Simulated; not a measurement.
Problem. Predict a relaxed structure of cis-MoO2(hfac)2 (C10H2F12MoO6), charge 0, singlet, at r2SCAN-D4/def2-SVP.

Solution. 
Cartesian coordinates in Å:
```
Mo 0.106 -0.898 1.999
O 1.041 -2.211 2.480
O -0.731 -0.416 3.376
O 0.844 -1.064 -0.120
C 0.197 -1.292 -1.166
C 0.943 -0.930 -2.459
F 2.084 -1.610 -2.543
F 1.232 0.381 -2.434
F 0.214 -1.178 -3.551
C -1.116 -1.804 -1.235
C -1.808 -2.097 -0.071
C -3.196 -2.744 -0.133
F -3.176 -3.915 0.505
F -3.584 -2.954 -1.395
F -4.090 -1.951 0.459
O -1.427 -1.886 1.132
H -1.579 -1.996 -2.201
O 1.596 0.466 2.027
C 1.874 1.523 1.364
C 3.271 2.061 1.691
F 4.188 1.136 1.409
F 3.346 2.356 2.989
F 3.549 3.164 0.987
C 1.071 2.169 0.437
C -0.246 1.719 0.209
C -1.111 2.403 -0.862
F -2.264 2.814 -0.339
F -1.378 1.507 -1.827
F -0.494 3.449 -1.419
O -0.807 0.759 0.783
H 1.452 3.040 -0.092
```
Point group C2 (tolerance 0.1 Å). The metal has 6 neighbours: O 1.68 Å, O 1.68 Å, O 2.25 Å, O 2.02 Å, O 2.02 Å, O 2.25 Å. This is one stationary point.

In the def2 sets Mo takes a core potential; there is no spin–orbit coupling. Single mean-field runs in def2-SVP are fitted with def2-universal-jkfit. The restricted singlet is unstable towards broken spin symmetry in Hartree–Fock (as tested in another run); at r2SCAN-D4/def2-SVP this wasn't settled.

Time and hardware: the r2SCAN-D4/def2-SVP relaxation behind this (31 atoms in its input) took 2.9 min of wall time on one NVIDIA H100 GPU, with 2 threads of AMD EPYC 7R13. Command: `dft run in.yaml --threads 2 --pin off --events-out ev --progress --plain --max-ram 32768MiB --backend cuda --devices 0, --max-vram 18GiB`. The host and GPU were shared, and the program was a development build.
